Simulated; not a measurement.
**Nudged elastic band run: BClH₆N₂**

input.yaml

```yaml
crystal:
  periodic: [false, false, false]
  atoms:
    - { symbol: B, position_ang: [-0.026783, -0.149203, -0.25443] }
    - { symbol: H, position_ang: [-0.053541, -0.2412, 0.959574] }
    - { symbol: "N", position_ang: [1.240916, -0.0799, -0.887919] }
    - { symbol: H, position_ang: [2.112743, -0.099304, -0.367434] }
    - { symbol: H, position_ang: [1.375357, -0.004356, -1.89443] }
    - { symbol: "N", position_ang: [-1.265104, -0.115939, -0.946197] }
    - { symbol: H, position_ang: [-2.159321, -0.160112, -0.46681] }
    - { symbol: H, position_ang: [-1.354666, -0.043058, -1.957886] }
    - { symbol: Cl, position_ang: [-0.149346, 2.454263, 2.341362] }
    - { symbol: H, position_ang: [-0.106054, 1.33981, 1.643872] }
basis:
  gaussian: { orbitals: def2-SVPD }
hamiltonian:
  xc: blyp
  dispersion: d4
neb:
  order_check: false
  images: 5
  f_tol: 0.05
  max_iterations: 60
  final_atoms:
    - { symbol: B, position_ang: [-0.03902382, 0.74589045, -0.67517779] }
    - { symbol: H, position_ang: [-0.05041141, -0.49292851, 2.49063153] }
    - { symbol: "N", position_ang: [1.23248133, 0.1682433, -0.9096664] }
    - { symbol: H, position_ang: [1.36578953, -0.75271632, -1.32033503] }
    - { symbol: H, position_ang: [2.09703363, 0.6461259, -0.67393484] }
    - { symbol: "N", position_ang: [-1.27730894, 0.12998269, -0.97988399] }
    - { symbol: H, position_ang: [-1.35933843, -0.79388172, -1.39746132] }
    - { symbol: H, position_ang: [-2.16775986, 0.5819836, -0.79487627] }
    - { symbol: Cl, position_ang: [-0.08547182, 2.40931248, 0.07244387] }
    - { symbol: H, position_ang: [-0.10178922, 0.25898912, 2.35796223] }
  initial_path:
    images:
      - { positions_ang: [[-0.026783, -0.149203, -0.25443], [-0.053541, -0.2412, 0.959574], [1.240916, -0.0799, -0.887919], [2.112743, -0.099304, -0.367434], [1.375357, -0.004356, -1.89443], [-1.265104, -0.115939, -0.946197], [-2.159321, -0.160112, -0.46681], [-1.354666, -0.043058, -1.957886], [-0.149346, 2.454263, 2.341362], [-0.106054, 1.33981, 1.643872]] }
      - { positions_ang: [[-0.01805375, -0.09821245, -0.16763269], [-0.03332877, -0.14859681, 1.1549135], [1.27321047, -0.05989316, -0.85041444], [2.00794764, -0.38133696, -0.5815642], [1.51442837, 0.29358648, -1.62140021], [-1.29231294, -0.0791718, -0.88489766], [-2.11266936, -0.37880433, -0.52554864], [-1.43468354, 0.23745529, -1.77424507], [-0.18517114, 2.31988735, 1.77585272], [-0.10516597, 1.19608738, 1.6446387]] }
      - { positions_ang: [[-0.00932451, -0.0472219, -0.08083538], [-0.01311653, -0.05599362, 1.35025301], [1.30550493, -0.03988632, -0.81290988], [1.90315228, -0.66336992, -0.7956944], [1.65349974, 0.59152897, -1.34837042], [-1.31952189, -0.0424046, -0.82359833], [-2.06601772, -0.59749667, -0.58428728], [-1.51470108, 0.51796859, -1.59060414], [-0.22099629, 2.1855117, 1.21034343], [-0.10427794, 1.05236476, 1.64540539]] }
      - { positions_ang: [[-0.00059526, 0.00376865, 0.00596193], [0.0070957, 0.03660957, 1.54559251], [1.3377994, -0.01987947, -0.77540533], [1.79835693, -0.94540288, -1.00982461], [1.79257112, 0.88947145, -1.07534062], [-1.34673083, -0.0056374, -0.76229899], [-2.01936607, -0.816189, -0.64302592], [-1.59471862, 0.79848188, -1.40696321], [-0.25682143, 2.05113606, 0.64483415], [-0.10338991, 0.90864214, 1.64617209]] }
      - { positions_ang: [[-0.01340478, 0.25114258, -0.22108464], [-0.01207333, -0.13990312, 1.86060552], [1.30269337, 0.04282812, -0.82015902], [1.65416779, -0.88117403, -1.11332808], [1.89405862, 0.80835627, -0.94153869], [-1.3235902, 0.0395693, -0.83482733], [-1.79935686, -0.80875324, -0.89450438], [-1.78573237, 0.72631579, -1.20293423], [-0.19970489, 2.1705282, 0.45403739], [-0.10285635, 0.69209113, 1.88343547]] }
      - { positions_ang: [[-0.0262143, 0.49851652, -0.44813122], [-0.03124237, -0.31641581, 2.17561853], [1.26758735, 0.10553571, -0.86491271], [1.50997866, -0.81694517, -1.21683155], [1.99554612, 0.72724109, -0.80773677], [-1.30044957, 0.08477599, -0.90735566], [-1.57934764, -0.80131748, -1.14598285], [-1.97674612, 0.65414969, -0.99890525], [-0.14258836, 2.28992034, 0.26324063], [-0.10232278, 0.47554013, 2.12069885]] }
      - { positions_ang: [[-0.03902382, 0.74589045, -0.67517779], [-0.05041141, -0.49292851, 2.49063153], [1.23248133, 0.1682433, -0.9096664], [1.36578953, -0.75271632, -1.32033503], [2.09703363, 0.6461259, -0.67393484], [-1.27730894, 0.12998269, -0.97988399], [-1.35933843, -0.79388172, -1.39746132], [-2.16775986, 0.5819836, -0.79487627], [-0.08547182, 2.40931248, 0.07244387], [-0.10178922, 0.25898912, 2.35796223]] }
```

Command:

```bash
$ dft run input.yaml --threads 4 --pin off --max-ram 5120MiB --backend cpu --events-out ev --progress --plain --runs-dir out
```

Output, in part (warnings, iteration lines, the closing report on the highest movable image, with atoms numbered from 0):

```
NEB end point (image 0): max|allowed force component| = 1.753e-2 eV/Å (the criterion of neb.relax_end_points is 1.000e-2)
NEB end point (image 6): max|allowed force component| = 1.354e-2 eV/Å (the criterion of neb.relax_end_points is 1.000e-2)
NEB iter   1: max|band force component| = 1.346e1 eV/Å  barrier→ = 3.9839 eV  barrier← = 4.4737 eV  Δτ_max = 0.2000 Å  (213 SCF iters)
NEB iter   2: max|band force component| = 3.312e0 eV/Å  barrier→ = 2.3371 eV  barrier← = 2.8268 eV  Δτ_max = 0.2000 Å  (181 SCF iters)
NEB iter   3: max|band force component| = 1.534e0 eV/Å  barrier→ = 1.8445 eV  barrier← = 2.3342 eV  Δτ_max = 0.1977 Å  (173 SCF iters)
NEB iter   4: max|band force component| = 8.176e-1 eV/Å  barrier→ = 1.6655 eV  barrier← = 2.1553 eV  Δτ_max = 0.2000 Å  (176 SCF iters)
NEB iter   5: max|band force component| = 1.962e0 eV/Å  barrier→ = 1.4945 eV  barrier← = 1.9842 eV  Δτ_max = 0.1012 Å  (176 SCF iters)
NEB iter   6: max|band force component| = 7.317e-1 eV/Å  barrier→ = 1.4082 eV  barrier← = 1.8979 eV  Δτ_max = 0.2000 Å  (156 SCF iters)
NEB iter   7: max|band force component| = 9.318e-1 eV/Å  barrier→ = 1.3165 eV  barrier← = 1.8063 eV  Δτ_max = 0.1006 Å  (165 SCF iters)
NEB iter   8: max|band force component| = 8.247e-1 eV/Å  barrier→ = 1.2363 eV  barrier← = 1.7261 eV  Δτ_max = 0.1001 Å  (159 SCF iters)
NEB iter   9: max|band force component| = 6.745e-1 eV/Å  barrier→ = 1.1595 eV  barrier← = 1.6492 eV  Δτ_max = 0.0999 Å  (157 SCF iters)
NEB iter  10: max|band force component| = 5.795e-1 eV/Å  barrier→ = 1.0618 eV  barrier← = 1.5515 eV  Δτ_max = 0.1005 Å  (160 SCF iters)
NEB iter  11: max|band force component| = 6.425e-1 eV/Å  barrier→ = 0.9133 eV  barrier← = 1.4031 eV  Δτ_max = 0.0997 Å  (161 SCF iters)
NEB iter  12: max|band force component| = 9.021e-1 eV/Å  barrier→ = 0.7147 eV  barrier← = 1.2045 eV  Δτ_max = 0.0996 Å  (167 SCF iters)
NEB iter  13: max|band force component| = 8.772e-1 eV/Å  barrier→ = 0.5410 eV  barrier← = 1.0307 eV  Δτ_max = 0.0996 Å  (157 SCF iters)
NEB iter  14: max|band force component| = 9.028e-1 eV/Å  barrier→ = 0.4770 eV  barrier← = 0.9667 eV  Δτ_max = 0.0502 Å  (159 SCF iters)
NEB iter  15: max|band force component| = 7.424e-1 eV/Å  barrier→ = 0.4543 eV  barrier← = 0.9440 eV  Δτ_max = 0.0501 Å  (153 SCF iters)
NEB iter  16: max|band force component| = 5.660e-1 eV/Å  barrier→ = 0.4589 eV  barrier← = 0.9486 eV  Δτ_max = 0.1002 Å  (157 SCF iters)
NEB iter  17: max|band force component| = 6.106e-1 eV/Å  barrier→ = 0.4364 eV  barrier← = 0.9262 eV  Δτ_max = 0.1002 Å  (159 SCF iters)
NEB iter  18: max|band force component| = 5.743e-1 eV/Å  barrier→ = 0.4432 eV  barrier← = 0.9330 eV  Δτ_max = 0.1000 Å  (157 SCF iters)
NEB iter  19: max|band force component| = 4.091e-1 eV/Å  barrier→ = 0.4500 eV  barrier← = 0.9397 eV  CI = image 1  Δτ_max = 0.1000 Å  (158 SCF iters)
NEB iter  20: max|band force component| = 4.545e-1 eV/Å  barrier→ = 0.5329 eV  barrier← = 1.0226 eV  CI = image 1  Δτ_max = 0.1003 Å  (160 SCF iters)
NEB iter  21: max|band force component| = 4.176e-1 eV/Å  barrier→ = 0.5937 eV  barrier← = 1.0835 eV  CI = image 1  Δτ_max = 0.1000 Å  (157 SCF iters)
NEB iter  22: max|band force component| = 1.019e0 eV/Å  barrier→ = 0.7322 eV  barrier← = 1.2219 eV  CI = image 3  Δτ_max = 0.1002 Å  (161 SCF iters)
NEB iter  23: max|band force component| = 1.213e0 eV/Å  barrier→ = 0.6935 eV  barrier← = 1.1832 eV  CI = image 3  Δτ_max = 0.2000 Å  (152 SCF iters)
NEB iter  24: max|band force component| = 1.360e0 eV/Å  barrier→ = 0.8667 eV  barrier← = 1.3565 eV  CI = image 3  Δτ_max = 0.2000 Å  (172 SCF iters)
NEB iter  25: max|band force component| = 1.504e0 eV/Å  barrier→ = 1.1228 eV  barrier← = 1.6125 eV  CI = image 3  Δτ_max = 0.1015 Å  (174 SCF iters)
NEB iter  26: max|band force component| = 9.794e-1 eV/Å  barrier→ = 1.1608 eV  barrier← = 1.6505 eV  CI = image 3  Δτ_max = 0.2000 Å  (154 SCF iters)
NEB iter  27: max|band force component| = 1.200e0 eV/Å  barrier→ = 1.4837 eV  barrier← = 1.9734 eV  CI = image 3  Δτ_max = 0.2000 Å  (169 SCF iters)
NEB iter  28: max|band force component| = 8.299e-1 eV/Å  barrier→ = 1.5208 eV  barrier← = 2.0105 eV  CI = image 3  Δτ_max = 0.2000 Å  (163 SCF iters)
NEB iter  29: max|band force component| = 1.382e0 eV/Å  barrier→ = 1.4431 eV  barrier← = 1.9328 eV  CI = image 3  Δτ_max = 0.1002 Å  (168 SCF iters)
NEB iter  30: max|band force component| = 5.578e-1 eV/Å  barrier→ = 1.4087 eV  barrier← = 1.8984 eV  CI = image 3  Δτ_max = 0.2000 Å  (157 SCF iters)
NEB iter  31: max|band force component| = 2.956e-1 eV/Å  barrier→ = 1.3975 eV  barrier← = 1.8872 eV  CI = image 3  Δτ_max = 0.2000 Å  (169 SCF iters)
NEB iter  32: max|band force component| = 3.607e-1 eV/Å  barrier→ = 1.3888 eV  barrier← = 1.8785 eV  CI = image 3  Δτ_max = 0.1008 Å  (164 SCF iters)
NEB iter  33: max|band force component| = 1.958e-1 eV/Å  barrier→ = 1.3867 eV  barrier← = 1.8765 eV  CI = image 3  Δτ_max = 0.0998 Å  (160 SCF iters)
NEB iter  34: max|band force component| = 8.494e-1 eV/Å  barrier→ = 1.3861 eV  barrier← = 1.8758 eV  CI = image 3  Δτ_max = 0.0502 Å  (160 SCF iters)
NEB iter  35: max|band force component| = 7.459e-2 eV/Å  barrier→ = 1.3859 eV  barrier← = 1.8757 eV  CI = image 3  Δτ_max = 0.1013 Å  (156 SCF iters)
NEB iter  36: max|band force component| = 1.793e-1 eV/Å  barrier→ = 1.3858 eV  barrier← = 1.8756 eV  CI = image 3  Δτ_max = 0.0498 Å  (160 SCF iters)
NEB iter  37: max|band force component| = 1.372e-1 eV/Å  barrier→ = 1.3858 eV  barrier← = 1.8755 eV  CI = image 3  Δτ_max = 0.0500 Å  (159 SCF iters)
NEB iter  38: max|band force component| = 9.889e-2 eV/Å  barrier→ = 1.3858 eV  barrier← = 1.8755 eV  CI = image 3  Δτ_max = 0.0500 Å  (157 SCF iters)
NEB iter  39: max|band force component| = 9.995e-2 eV/Å  barrier→ = 1.3857 eV  barrier← = 1.8755 eV  CI = image 3  Δτ_max = 0.0251 Å  (159 SCF iters)
NEB iter  40: max|band force component| = 5.648e-2 eV/Å  barrier→ = 1.3857 eV  barrier← = 1.8755 eV  CI = image 3  Δτ_max = 0.0500 Å  (149 SCF iters)
NEB iter  41: max|band force component| = 4.999e-2 eV/Å  barrier→ = 1.3857 eV  barrier← = 1.8755 eV  CI = image 3  Δτ_max = 0.0000 Å  (301 SCF iters)
Total energy: -16270.43413945 eV, -597.9274261285 hartree
Atom 0 at    -0.032565     0.229922    -0.116327 Å, force    -0.000068     0.002059     0.004203 eV/Å
Atom 1 at     0.131457    -0.169543     1.253327 Å, force     0.000287    -0.000556     0.000099 eV/Å
Atom 2 at     1.245037     0.019522    -0.694341 Å, force    -0.000851    -0.000583    -0.002977 eV/Å
Atom 3 at     1.376397     0.169135    -1.693297 Å, force     0.001779    -0.000053     0.000322 eV/Å
Atom 4 at     2.109055     0.101675    -0.164378 Å, force     0.000063     0.000062     0.000012 eV/Å
Atom 5 at    -1.289316    -0.104004    -0.680491 Å, force    -0.001467    -0.001061    -0.002531 eV/Å
Atom 6 at    -2.156080     0.359215    -0.424426 Å, force     0.000450     0.000421     0.000417 eV/Å
Atom 7 at    -1.378066    -0.817848    -1.399042 Å, force    -0.000015    -0.000287     0.000364 eV/Å
Atom 8 at    -0.391337     2.384723     0.785378 Å, force    -0.000159    -0.000287    -0.000296 eV/Å
Atom 9 at    -0.000381     0.728205     1.303300 Å, force    -0.000019     0.000284     0.000387 eV/Å
Dipole moment:     0.178370    -0.752307    -0.338304 e Å
```

The run converged. The profile has 2 maxima (images 3, 5) with wells between them (image 4): this band takes more than one step, which may be the mechanism or a detour left from its start path. A structure lower than the first end lies on the path between it and the top, so the climb from that side starts below the end, which may itself be a saddle point or a shallow side well. Neighbouring images differ by up to 1.9 eV, so the band resolves the path poorly. A vibrational analysis at the climbing image gives one clearly imaginary mode, 712i cm⁻¹: a first-order saddle point. The orbitals stay closed-shell, which can raise the energy where a bond breaks towards radicals; this wasn't checked here.

Final band (atoms are numbered from 1 in the order of the input):

| image | path coordinate (Å) | energy (eV) | B1–H2 (Å) | Cl9–H10 (Å) | B1–Cl9 (Å) |
| --- | --- | --- | --- | --- | --- |
| 0 | 0.00 | 0.00 | 1.22 | 1.32 | 3.68 |
| 1 | 3.55 | -0.02 | 1.21 | 1.34 | 4.31 |
| 2 | 7.09 | 0.00 | 1.22 | 1.31 | 3.79 |
| 3 | 10.64 | 1.39 | 1.44 | 1.78 | 2.36 |
| 4 | 13.44 | -0.49 | 3.78 | 3.20 | 1.82 |
| 5 | 16.24 | 0.01 | 4.05 | 3.04 | 1.84 |
| 6 | 19.04 | -0.49 | 3.40 | 3.14 | 1.82 |

Run time: 3.8 min on 4 threads of Arm Neoverse V2, on a shared host, peak memory 0.17 GiB.
